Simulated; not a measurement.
Program: an electronic-structure code. Geometries: PBE0-D4/def2-TZVP. ΔE: electronic, gas phase. CCSD(T)/CBS is the MP2 limit (def2-TZVPP, def2-QZVPP) plus CCSD(T) − MP2 in def2-TZVPP, frozen cores. Functionals use def2-TZVPP. For V outer-core shells are correlated without core-valence functions, which leaves a few kJ/mol of doubt a bond. Scalar relativity is left out up to krypton. One conformer a species, not always the lowest.

Consider the redistribution: `[O]=[V]([OH])([F])[F]` + `O[SiH](Cl)CCl` → `[O]=[V]([OH])([F])[Cl]` + `O[SiH](Cl)CF`.

| level | ΔE (eV) |
| --- | --- |
| PBE | 0.49 |
| CCSD(T)/def2-TZVPP | 0.47 |

(1) What does CCSD(T)/CBS give? (Best estimate.)

Largest T1 diagnostic among the species: 0.032, so the coupled-cluster value is less sure than usual.

Answers

(1) Computed: +0.49 eV. The listed levels differ from it by 0.00, -0.02 eV.

The D4 term adds +0.03 eV with B3LYP and +0.02 eV with PBE0; it sums over pairs of atoms, weighted by their polarisabilities, and B3LYP, whose exchange is more repulsive, gets the larger term.

B3LYP here is the variant with VWN-RPA as its local correlation; programs differ in this.

CCSD(T)/CBS has its own doubt, a few kJ/mol and more with outer-core shells, so smaller differences from it don't rank the levels.

Wall-clock times of runs on species here (6 to 9 atoms): PBE0-D4/def2-TZVPP single point (4 runs), 2.9 to 6 s each; CCSD(T)/def2-TZVPP single point (4 runs), 2.2 to 3.4 min each. They ran on 4 threads of Arm Neoverse N1 or Arm Neoverse V1 (where recorded). Some hosts were shared, and the program was a development build.
